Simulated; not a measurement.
A nudged elastic band was laid between two geometries of FH + GeH4 (7 atoms, charge 0, multiplicity 1).

These are results of RKS PBE0-D4/def2-mTZVP, not measurements.

```json
{"movable images": "5", "climbing image": "yes", "spring": "5.0 eV/Å²", "optimiser": "quadratic models (default)", "start path": "through a guess of the saddle point", "force threshold": "0.05 eV/Å", "iteration limit": "60", "end points": "relaxed"}
```

First end point:

```xyz
7
Properties=species:S:1:pos:R:3
Ge 0.317 0.000 -0.229
H -0.040 0.000 1.277
H 1.845 0.000 -0.340
H -0.276 1.260 -0.866
H -0.277 -1.260 -0.866
F -2.690 0.000 1.922
H -1.765 0.000 1.836
```

Last end point:

```xyz
7
Properties=species:S:1:pos:R:3
Ge -0.287 0.000 -0.729
H -0.283 0.000 3.331
H 0.913 0.000 0.225
H -0.359 1.275 -1.579
H -0.359 -1.275 -1.579
F -1.717 0.000 0.275
H -0.795 0.000 2.790
```

Task: What changes between the two ends?

Result: Bonds broken: Ge1–H2, F6–H7. Bonds formed: Ge1–F6, H2–H7. FH + GeH4 becomes FGeH3 + H2.

Task: What energy profile does the band end with?

Result: The forces met the threshold. The highest image is number 3 of 0 to 6, 40.7 kcal/mol above the first end and 48.0 kcal/mol above the last; the last end lies 7.3 kcal/mol below the first. Neighbouring images differ by up to 1.4 eV, so the band resolves the path poorly. A vibrational analysis at the climbing image gives 2 clearly imaginary modes (1256i, 143i cm⁻¹): a point of higher order, so a lower path passes nearby. The orbitals stay closed-shell, which can raise the energy where a bond breaks towards radicals; this wasn't checked here.

```csv
image,path coordinate (Å),energy (kcal/mol),Ge1–H2 (Å),F6–H7 (Å),Ge1–F6 (Å)
0,0.00,0.0,1.55,0.93,3.70
1,0.68,0.7,1.55,0.93,3.18
2,1.36,10.9,1.60,0.96,2.55
3,2.04,40.7,1.87,1.26,2.06
4,2.92,8.3,2.48,1.80,1.78
5,3.79,-5.7,3.23,2.23,1.75
6,4.66,-7.3,4.06,2.68,1.75
```

Task: What is the geometry of the highest image?

Result: 
```xyz
7
Properties=species:S:1:pos:R:3:forces:R:3
Ge -0.172 0.000 -0.107 -0.05 0.00 0.01
H -0.015 0.000 1.754 0.01 0.00 0.02
H 1.372 0.000 0.026 0.00 0.00 0.00
H -0.583 1.316 -0.765 0.00 0.01 0.00
H -0.583 -1.316 -0.765 0.00 -0.01 0.00
F -1.960 0.000 0.918 0.04 0.00 -0.02
H -0.944 0.000 1.671 -0.01 0.00 -0.01
```

Run time: 120 s on 1 thread of Intel(R) Xeon(R) Processor @ 2.70GHz, on a shared host, peak memory 0.14 GiB.
